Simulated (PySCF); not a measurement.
C2H4BFO2, SMILES CC(=O)B(O)F. Atoms are numbered in the order given.

```xyz
10

C     -0.8225     1.8283     0.0000
C      0.2354     0.7581     0.0000
O      1.4315     1.0155     0.0000
B     -0.1415    -0.8158     0.0000
O      0.8739    -1.6854     0.0000
F     -1.4000    -1.2384     0.0000
H     -1.4753     1.7055     0.8814
H     -1.4753     1.7055    -0.8814
H     -0.3676     2.8283     0.0000
H      1.7048    -1.1743     0.0000
```
Charge 0, spin multiplicity 1.

Coordinates come from a B3LYP-D3(BJ)/def2-SVP optimisation. This is a generated structure with no PubChem entry under its InChIKey; it may be hypothetical. The values are those of a single conformer.

Level of theory: PBE/def2-TZVP (PySCF).

ESP charges are fitted to the potential on shells at 1.4 to 2.0 van der Waals radii. Atomic charges (e):

```tsv
atom	ESP fit	IAO	meta-Löwdin	Löwdin	Mulliken
C1	-0.58	-0.48	-0.39	-0.26	-0.30
C2	0.50	0.22	0.25	-0.29	…
O3	-0.47	-0.38	-0.38	0.16	-0.27
B4	0.43	0.53	0.45	-0.88	0.28
O5	-0.51	-0.50	-0.46	0.26	…
F6	-0.23	-0.30	-0.27	0.36	…
H7	0.16	0.17	0.15	0.15	0.13
H8	0.16	0.17	0.15	0.15	0.13
H9	0.18	0.17	0.14	0.13	0.13
H10	0.36	0.38	0.37	0.23	…
```

Problem. Some entries are withheld; supply them. (Estimate from the structure and the level; the computed values follow.)

Solution. 
- C2, Mulliken: 0.09
- O5, Mulliken: -0.32
- F6, Mulliken: -0.21
- H10, Mulliken: 0.33

Computed Mayer and Wiberg (Löwdin basis) orders of the bonds:
| bond | Mayer | Wiberg |
|---|---|---|
| C1–C2 | 0.95 | 1.29 |
| C2–O3 | 1.97 | 2.57 |
| C2–B4 | 0.96 | 1.03 |
| B4–O5 | 1.46 | 2.10 |
| B4–F6 | 1.22 | 2.09 |
| C1–H7 | 0.93 | 0.87 |
| C1–H8 | 0.93 | 0.87 |
| C1–H9 | 0.95 | 0.89 |
| O5–H10 | 0.83 | 0.89 |
